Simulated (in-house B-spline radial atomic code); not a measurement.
# Removing one electron from the copernicium ion Cn⁹⁸⁺

Closed shell [Ne] 3s2 (3p1/2)2. Computed with an all-electron radial atomic-structure program (B-spline basis): Koopmans values of Dirac-Hartree-Fock plus a diagonal self-energy, in second order or with its direct term screened (direct RPA, with the hole-particle interaction, or full time-dependent Hartree-Fock), linearised in energy; no-pair Dirac-Coulomb Hamiltonian, finite nucleus. Shifts add to the Koopmans value (the ΔSCF shift is orbital relaxation alone); the final value takes TDHF screening with Breit and QED.

The shells are closed in jj coupling only; the real ground state mixes other jj configurations.

The configuration is carried over from the isoelectronic series.

Command:
```bash
python run_mb.py task.json out
```
Settings (nuclear radius in fm, box in bohr, cutoff in hartree; a minus after a letter marks j = l - 1/2):
```
basis_form          2
Z                   112
core_configuration  [Ne] 3s2 3p-2
rms_radius          6.07159
mass_number         285
speed_of_light      137.036
box_radius          1.598
lmax                7
intervals           54
virtual_cutoff      50176.0
```

Cost of the run: 3.8 s on 1 thread of Intel(R) Xeon(R) Platinum 8488C, on a shared host.

Energies in eV:

```json
{"subshell": "3p1/2", "Koopmans": "19397.94", "ΔSCF shift": "-0.977", "second order": "?", "direct RPA": "?", "hole-particle": "?", "TDHF": "?", "Breit + QED": "?", "final": "?"}
{"subshell": "3s1/2", "Koopmans": "19721.92", "ΔSCF shift": "-0.775", "second order": "0.720", "direct RPA": "0.762", "hole-particle": "0.695", "TDHF": "0.703", "Breit + QED": "-59.371", "final": "19663.25"}
```

(1) What does the self-energy do to 3p1/2?

Answers

(1) It shifts the removal energy by 1.048 eV in second order, 1.073 with direct RPA, 1.035 with the hole-particle term and 1.042 with TDHF screening (quasi-particle weight 1.000); Breit and QED add -63.309 eV. The final value is 19335.67 eV.
